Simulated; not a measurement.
## Worked example: a bond strength in C2H3ClNSi (SMILES C[Si](Cl)C#N)

C2H3ClNSi: 8 atoms, total charge 0, spin state doublet. As SMILES, `C[Si](Cl)C#N`. Geometry: optimised at wB97X-V/def2-SVP.

```tsv
atom	x (Å)	y (Å)	z (Å)
C	-0.7134	-0.5423	0.7879
Si	0.6014	0.6682	0.2404
Cl	2.4961	-0.0988	0.5146
C	0.4026	1.0026	-1.5817
N	0.2468	1.2842	-2.6968
H	-0.5976	-1.4881	0.2313
H	-0.6289	-0.7525	1.8654
H	-1.7148	-0.1304	0.5832
```

Wanted: the dissociation energy of the Si2–C1 bond into singlet SiCNCl and doublet CH3 (shapes relaxed at wB97X-V/def2-SVP, no zero-point term). 1 Eh = 2625.50 kJ/mol = 27.2114 eV. Totals in Eh; open shells run unrestricted unless said.

| level | program | C2H3ClNSi | singlet SiCNCl | doublet CH3 |
| --- | --- | --- | --- | --- |
| UHF/def2-SVP | unnamed code | -880.052631 | -840.439868 | -39.532691 |
| U-r2SCAN/def2-SVP | unnamed code | -882.000164 | -842.119325 | -39.780539 |
| UPBE0-D4/def2-SVP | unnamed code | -881.706617 | -841.850618 | -39.753718 |

Problem. Work out the dissociation energy at each level.

Solution. 
1. UHF/def2-SVP: (-840.439868) + (-39.532691) − (-880.052631) = 0.080072 Eh = 210.2 kJ/mol = 2.18 eV.
2. U-r2SCAN/def2-SVP: (-842.119325) + (-39.780539) − (-882.000164) = 0.100300 Eh = 263.3 kJ/mol = 2.73 eV.
3. UPBE0-D4/def2-SVP: (-841.850618) + (-39.753718) − (-881.706617) = 0.102281 Eh = 268.5 kJ/mol = 2.78 eV.

The levels span 210 to 269 kJ/mol; no measured value is set beside them. Hartree–Fock lacks the correlation of the bonding electrons, so it comes out low. A fragment with an even electron count was run as a singlet and may have a lower triplet. A bond enthalpy at 298 K also holds the loss of zero-point energy and thermal terms.

Timing: 9 timed runs behind this (inputs of 4 to 8 atoms) needed 0.1 to 10 s of wall time each (median 1.3 s), on one thread of Arm Neoverse V1. Launch command of the longest: `dft run run.yaml --threads 1 --pin off --max-ram 3480MiB --events-out events.jsonl --progress --plain --runs-dir runs`. The hosts were shared with other jobs. The program was a development build.
